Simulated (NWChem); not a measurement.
System: C₄H₄O₂; SMILES C1(=C=C)OCO1

Input file for NWChem:

```
start job
memory heap 200 mb stack 900 mb global 1100 mb
geometry units angstroms noautoz
  C      0.000000     0.000000     2.648896
  C      0.000000     0.000000     1.340032
  C      0.000000     0.000000     0.037883
  O      0.000000     1.029162    -0.897161
  C      0.000000     0.000000    -1.895283
  O      0.000000    -1.029162    -0.897161
  H      0.923630     0.000000     3.231422
  H     -0.923630     0.000000     3.231422
  H     -0.909243     0.000000    -2.507007
  H      0.909243     0.000000    -2.507007
end
basis spherical
  * library sto-3g
end
dft
  xc hfexch
  iterations 150
  mulliken
end
task dft energy
```

Excerpt of the output:

```
             Northwest Computational Chemistry Package (NWChem) 7.3.0
             --------------------------------------------------------

 C2V symmetry detected

                             Geometry "geometry" -> ""
                             -------------------------

 Output coordinates in angstroms (scale by  1.889725989 to convert to a.u.)

  No.       Tag          Charge          X              Y              Z
 ---- ---------------- ---------- -------------- -------------- --------------
    1 C                    6.0000     0.00000000     0.00000000     2.65154550
    2 C                    6.0000     0.00000000     0.00000000     1.34268150
    3 C                    6.0000     0.00000000     0.00000000     0.04053250
    4 O                    8.0000     0.00000000     1.02916200    -0.89451150
    5 C                    6.0000     0.00000000     0.00000000    -1.89263350
    6 O                    8.0000     0.00000000    -1.02916200    -0.89451150
    7 H                    1.0000     0.92363000     0.00000000     3.23407150
    8 H                    1.0000    -0.92363000     0.00000000     3.23407150
    9 H                    1.0000    -0.90924300     0.00000000    -2.50435750
   10 H                    1.0000     0.90924300     0.00000000    -2.50435750

 Effective nuclear repulsion energy (a.u.)     214.9804965938

      Symmetry information
      --------------------

 Group name             C2v
 Group number             16
 Group order               4
 No. of unique centers     7

  xc_inp: hfexch multiplicative factor not found.

                                 NWChem DFT Module
                                 -----------------

 Summary of "ao basis" -> "ao basis" (spherical)
 ------------------------------------------------------------------------------
       Tag                 Description            Shells   Functions and Types
 ---------------- ------------------------------  ------  ---------------------
 C                           sto-3g                  3        5   2s1p
 O                           sto-3g                  3        5   2s1p
 H                           sto-3g                  1        1   1s

      Symmetry analysis of basis
      --------------------------

        a1         18
        a2          1
        b1          7
        b2          8

            General Information
            -------------------
          SCF calculation type: DFT
          Wavefunction type:  closed shell.
          No. of atoms     :    10
          No. of electrons :    44
           Alpha electrons :    22
            Beta electrons :    22
          Charge           :     0
          Spin multiplicity:     1
          Use of symmetry is: on ; symmetry adaption is: on
          Maximum number of iterations: 150
          AO basis - number of functions:    34
                     number of shells:    22
          Convergence on energy requested:  1.00D-06
          Convergence on density requested:  1.00D-05
          Convergence on gradient requested:  5.00D-04

              XC Information
              --------------
                     Hartree-Fock (Exact) Exchange  1.000

      Superposition of Atomic Density Guess
      -------------------------------------

 Sum of atomic energies:        -298.13488515

      Non-variational initial energy
      ------------------------------

 Total energy =    -299.512946
 1-e energy   =    -839.229761
 2-e energy   =     324.736318
 HOMO         =      -0.031473
 LUMO         =       0.205189

      Symmetry analysis of molecular orbitals - initial
      -------------------------------------------------

  Numbering of irreducible representations:

     1 a1          2 a2          3 b1          4 b2

  Orbital symmetries:

     1 a1          2 b2          3 a1          4 a1          5 a1
     6 a1          7 a1          8 b2          9 a1         10 a1
    11 a1         12 a1         13 b2         14 b1         15 a1
    16 b1         17 a1         18 b2         19 b1         20 a2
    21 b2         22 b1         23 b2         24 b1         25 b2
    26 a1         27 a1         28 a1         29 a1         30 b2
    31 b1         32 b1

     ---------------------------------------------
      Total Density - Mulliken Population Analysis
     ---------------------------------------------

    Atom       Charge   Shell Charges
 -----------   ------   -------------------------------------------------------
    1 C    6     6.02   1.99  1.25  2.77
    2 C    6     6.39   2.00  1.20  3.19
    3 C    6     5.28   1.99  1.08  2.21
    4 O    8     8.55   2.00  1.83  4.72
    5 C    6     5.35   1.99  1.20  2.16
    6 O    8     8.55   2.00  1.83  4.72
    7 H    1     0.94   0.94
    8 H    1     0.94   0.94
    9 H    1     0.99   0.99
   10 H    1     0.99   0.99

   convergence    iter        energy       DeltaE   RMS-Dens  Diis-err
 ---------------- ----- ----------------- --------- --------- ---------
 d= 0,ls=0.0,diis     1   -299.3583578134 -5.14D+02  3.24D-02  8.06D-01
 d= 0,ls=0.0,diis     2   -299.4895877670 -1.31D-01  8.34D-03  1.19D-01
 d= 0,ls=0.0,diis     3   -299.5059614297 -1.64D-02  3.25D-03  3.48D-03
 d= 0,ls=0.0,diis     4   -299.5071143980 -1.15D-03  6.33D-04  4.66D-04
 d= 0,ls=0.0,diis     5   -299.5071973765 -8.30D-05  4.08D-04  3.42D-05
  Resetting Diis
 d= 0,ls=0.0,diis     6   -299.5072122573 -1.49D-05  8.22D-05  2.98D-06
 d= 0,ls=0.0,diis     7   -299.5072129452 -6.88D-07  1.74D-05  2.26D-07
 d= 0,ls=0.0,diis     8   -299.5072129888 -4.36D-08  6.96D-06  4.01D-08

         Total DFT energy =     -299.507212988811
      One electron energy =     -836.963249405015
           Coulomb energy =      361.253315776067
    Exchange-Corr. energy =      -38.777775953632
 Nuclear repulsion energy =      214.980496593768

 Numeric. integr. density =        0.000000000000

                  Occupations of the irreducible representations
                  ----------------------------------------------

                     irrep           alpha         beta
                     --------     --------     --------
                     a1               12.0         12.0
                     a2                1.0          1.0
                     b1                4.0          4.0
                     b2                5.0          5.0

                       DFT Final Molecular Orbital Analysis
                       ------------------------------------

 Vector   20  Occ=2.000000D+00  E=-4.116116D-01  Symmetry=b2
              MO Center= -1.9D-31, -1.6D-15, -7.3D-01, r^2= 2.2D+00
   Bfn.  Coefficient  Atom+Function         Bfn.  Coefficient  Atom+Function
  ----- ------------  ---------------      ----- ------------  ---------------
    19      0.579303   4 O  py               29      0.579303   6 O  py
    24     -0.311354   5 C  py               17      0.258008   4 O  s
    27     -0.258008   6 O  s                14     -0.233020   3 C  py
     9     -0.175652   2 C  py                4     -0.140342   1 C  py
    20      0.060316   4 O  pz               30     -0.060316   6 O  pz

 Vector   21  Occ=2.000000D+00  E=-3.286146D-01  Symmetry=b2
              MO Center= -3.9D-33, -8.3D-17,  1.7D+00, r^2= 2.1D+00
   Bfn.  Coefficient  Atom+Function         Bfn.  Coefficient  Atom+Function
  ----- ------------  ---------------      ----- ------------  ---------------
     4      0.617455   1 C  py                9      0.575390   2 C  py
    19      0.225130   4 O  py               29      0.225130   6 O  py
    20     -0.116525   4 O  pz               30      0.116525   6 O  pz
    14     -0.070128   3 C  py

 Vector   22  Occ=2.000000D+00  E=-2.534076D-01  Symmetry=b1
              MO Center= -7.3D-18, -2.6D-17,  4.0D-01, r^2= 2.8D+00
   Bfn.  Coefficient  Atom+Function         Bfn.  Coefficient  Atom+Function
  ----- ------------  ---------------      ----- ------------  ---------------
     8      0.602383   2 C  px               18     -0.427917   4 O  px
    28     -0.427917   6 O  px               13      0.421751   3 C  px
    31     -0.190845   7 H  s                32      0.190845   8 H  s
    33     -0.150212   9 H  s                34      0.150212  10 H  s
     3     -0.099671   1 C  px               23      0.041131   5 C  px

 Vector   23  Occ=0.000000D+00  E= 2.644145D-01  Symmetry=b2
              MO Center= -7.3D-33,  3.5D-17,  1.4D+00, r^2= 2.6D+00
   Bfn.  Coefficient  Atom+Function         Bfn.  Coefficient  Atom+Function
  ----- ------------  ---------------      ----- ------------  ---------------
     4      0.744958   1 C  py                9     -0.626384   2 C  py
    14     -0.344891   3 C  py               24     -0.240735   5 C  py
    17      0.224017   4 O  s                27     -0.224017   6 O  s
    19     -0.222109   4 O  py               29     -0.222109   6 O  py
    20      0.129326   4 O  pz               30     -0.129326   6 O  pz

 Vector   24  Occ=0.000000D+00  E= 3.262369D-01  Symmetry=b1
              MO Center= -8.6D-18, -6.4D-18,  7.9D-01, r^2= 2.0D+00
   Bfn.  Coefficient  Atom+Function         Bfn.  Coefficient  Atom+Function
  ----- ------------  ---------------      ----- ------------  ---------------
    13      0.804927   3 C  px                8     -0.720200   2 C  px
    31      0.296809   7 H  s                32     -0.296809   8 H  s
    18     -0.247160   4 O  px               28     -0.247160   6 O  px
     3     -0.169016   1 C  px               33     -0.057852   9 H  s
    34      0.057852  10 H  s                23     -0.045265   5 C  px

[...]
```

Level: Hartree-Fock/STO-3G. Geometry: optimised at B3LYP/6-31G* (spherical d).
